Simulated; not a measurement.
`CN[SiH](N)N` at its PBE0-D4/def2-TZVP geometry, where that method's forces vanish. Total charge 0; spin multiplicity 1.

```xyz
14

C     1.5482    1.2270   -0.5792
N     0.8560    0.4217    0.4004
Si   -0.3502   -0.7484    0.0907
N    -1.3487   -0.0633   -1.1243
N    -0.9318   -1.1472    1.6563
H     1.6949    2.2532   -0.2245
H     0.9501    1.2758   -1.4905
H     2.5318    0.8225   -0.8507
H     1.3543    0.3187    1.2701
H     0.0366   -2.0673   -0.4910
H    -1.8861   -0.6589   -1.7317
H    -1.7801    0.8396   -1.0115
H    -1.3818   -2.0343    1.8110
H    -1.2932   -0.4391    2.2748
```

(1) What forces (eV/Å) does ωB97M-V/def2-TZVPP give on these atoms in the Gaussian-basis code of the program? (An estimate is asked.)

Answers

(1) The program gave:
```
C1   0.165  0.196 -0.233
N2  -0.062 -0.116  0.209
Si3  0.086 -0.183 -0.080
N4  -0.054  0.010 -0.026
N5  -0.050 -0.016  0.037
H6  -0.011 -0.091 -0.036
H7   0.055  0.007  0.067
H8  -0.090  0.035  0.025
H9  -0.012  0.014 -0.022
H10 -0.038  0.135  0.057
H11 -0.001  0.024  0.005
H12  0.002 -0.013 -0.015
H13  0.004  0.023  0.012
H14  0.006 -0.023  0.000
```

Wall-clock times of runs on this molecule (14 atoms): PBE0-D4/def2-TZVPP single point, 3.5 s; wB97M-V/def2-TZVPP single point, 14 s; PBE0-D4/def2-TZVP relaxation, 34 s. They ran on 4 threads of Arm Neoverse V1. The hosts were shared with other jobs. The program was a development build.
